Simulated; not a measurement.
The numbers below are computed, except where a source is named.
All-electron atom: Ca2+ in [Ne] 3s1 3p6 4p1 (not the ground configuration). Code: a radial shooting solver on a logarithmic mesh with Libxc functionals. Model: scalar-relativistic Kohn-Sham, OLYP, spin-polarised, spherical densities, point nucleus; open shells are filled with parallel spins first.

Unscreened Slater integrals over Kohn-Sham orbitals (cm^-1). They are taken over the spin-up orbitals.

integral,value
"F0(4p,4p)",56254
"F2(4p,4p)",30690
"F0(4p,3p)",71714
"F2(4p,3p)",15876
"G0(4p,3p)",4002.4
"G2(4p,3p)",4758.9
"F0(4p,3s)",72188
"G1(4p,3s)",4939.9
"F0(4p,2p)",77958
"F2(4p,2p)",5210.6
"G0(4p,2p)",1890.0
"G2(4p,2p)",2012.0
"F0(3p,3p)",165320
"F2(3p,3p)",83921
"F0(3p,3s)",170710
"G1(3p,3s)",114180
"F0(3p,2p)",223690
"F2(3p,2p)",42830
"G0(3p,2p)",17018
"G2(3p,2p)",17479
"F0(3s,3s)",176720
"F0(3s,2p)",234070
"G1(3s,2p)",18934
"F0(2p,2p)",614330
"F2(2p,2p)",287280

Derived for the open shells (J is the average intra-shell exchange parameter used in DFT+U). 4p: J = F2/5 = 6138 cm^-1.

The run behind this took 0.17 s (wall time) on one thread (processor not recorded).
